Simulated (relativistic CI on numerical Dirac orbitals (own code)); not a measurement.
# Level scheme of Cn²⁺

Method of calculation: Dirac-Coulomb-Breit CI, KLI orbitals optimised for each configuration, a model potential for QED, valence Slater integrals scaled by 0.85, P86 correlation energy added to each configuration (own radial code, finite nucleus).

CI space (outside the closed core [Rn] 5f14): 6d9.7s, 6d10, 6d8.7s2, 6d9.7p, 6d7.7s2.7p, 6d9.7d, 6d8.7s.7p, 6d8.7s.6f, 6d9.8s, 6d8.7s.8s, 6d7.7s2.6f, 6d9.8p, 6d8.7s.7d. Double excitations out of closed p, d and f shells are left out; levels of such configurations are missing from the list, as are those of other unlisted configurations, and high levels can miss mixing partners.

| No. | Configuration | Term | J | E (cm⁻¹) | % | Next component (%) | Lifetime (s) |
| --- | --- | --- | --- | --- | --- | --- | --- |
| 1 | 6d9.7s | 3D | 3 | 0.0 | 100 |  |  |
| 2 | 6d9.7s | 1D | 2 | 1362.8 | 37 | 28 3D | 5.61e+01 |
| 3 | 6d10 | 1S | 0 | 3313.7 | 83 | 11 6d8.7s2 1S |  |
| 4 | 6d8.7s2 | 3F | 4 | 3387.2 | 91 | 9 1G |  |
| 5 | 6d9.7s | 3D | 2 | 12048.6 | 42 | 25 6d8.7s2 1D | 5.34e-02 |
| 6 | 6d9.7s | 3D | 1 | 24184.1 | 100 |  | 6.03e-03 |
| 7 | 6d8.7s2 | 3F | 3 | 26008.0 | 100 |  | 3.40e-03 |
| 8 | 6d8.7s2 | 3P | 0 | 27160.4 | 63 | 23 1S | 2.64e-01 |
| 9 | 6d8.7s2 | 3P | 2 | 28710.6 | 39 | 36 6d9.7s 1D | 4.67e-03 |
| 10 | 6d8.7s2 | 3F | 2 | 35132.3 | 47 | 20 6d9.7s 1D |  |
| 11 | 6d8.7s2 | 3P | 1 | 36655.6 | 100 |  |  |
| 12 | 6d8.7s2 | 1G | 4 | 38558.0 | 91 | 9 3F | 7.90e-03 |
| 13 | 6d8.7s.7p | 5D° | 4 | 53170.9 | 52 | 22 5F° | 4.78e-08 |
| 14 | 6d9.7p | 3P° | 2 | 56075.3 | 18 | 16 6d8.7s.7p 3D° | 8.10e-09 |
| 15 | 6d8.7s2 | 1D | 2 | 56760.7 | 43 | 41 3F | 1.61e-03 |
| 16 | 6d8.7s.7p | 3G° | 5 | 61276.8 | 32 | 29 5F° | 7.04e-09 |
| 17 | 6d9.7p | 3F° | 3 | 61283.7 | 20 | 13 1F° | 3.84e-09 |
| 18 | 6d8.7s.7p | 3D° | 1 | 62817.1 | 20 | 19 3P° | 1.57e-08 |
| 19 | 6d8.7s.7p | 3F° | 2 | 63461.5 | 27 | 10 1D° | 1.14e-08 |
| 20 | 6d7.7s2.7p | 5D° | 4 | 65194.0 | 33 | 27 3F° | 3.71e-07 |
| 21 | 6d8.7s.7p | 5D° | 3 | 65451.3 | 23 | 20 5F° | 7.98e-09 |
| 22 | 6d8.7s.7p | 3G° | 4 | 68047.3 | 28 | 24 5G° | 9.94e-09 |
| 23 | 6d8.7s.7p | 5P° | 2 | 70121.9 | 24 | 21 6d9.7p 3P° | 4.32e-09 |
| 24 | 6d7.7s2.7p | 3G° | 5 | 70122.6 | 36 | 19 5F° | 8.19e-08 |
| 25 | 6d8.7s.7p | 3D° | 3 | 73998.5 | 16 | 15 5D° | 4.09e-09 |
| 26 | 6d8.7s.7p | 3P° | 0 | 76211.6 | 49 | 44 5D° | 2.58e-07 |
| 27 | 6d8.7s2 | 1S | 0 | 77367.7 | 66 | 32 3P | 2.19e-04 |
| 28 | 6d7.7s2.7p | 3D° | 2 | 78362.3 | 18 | 16 6d8.7s.7p 3F° | 2.22e-08 |
| 29 | 6d8.7s.7p | 3D° | 1 | 78448.4 | 25 | 14 6d7.7s2.7p 3P° | 1.28e-08 |
| 30 | 6d7.7s2.7p | 3D° | 2 | 80663.6 | 17 | 16 6d8.7s.7p 5F° | 2.31e-08 |

Energies count from the lowest computed level; ° marks odd parity; lifetimes are radiative, by E1, M1, E2 decay to levels of this space only; some are left blank where a channel outside the calculation adds to the decay or the decay crosses a small, uncertain gap.

The mean weight of the leading LS term, summed over parents, in these 30 levels is 48 %, and that of the leading jj configuration (from the same eigenvectors) 73 %, so jj coupling describes them better and the LS labels are nominal.

Correlation outside the listed configurations is missing or only estimated: errors of thousands of cm⁻¹ between configurations and terms are usual at this charge. Rates and lifetimes follow the computed energies and can be off by large factors. The fine structure of a lone outer electron comes out too small, for d and f at times inverted, and misplaced configurations move strength between like terms.

LS names give the leading component of a level, which can be under half, so a name can repeat, a term be missing and a line seem to break the LS rules.

Timing: the calculation behind this took 5.5 s on one thread of Intel Xeon Platinum 8259CL (Skylake/Cascade Lake). The host was shared with other jobs, which can slow a run.
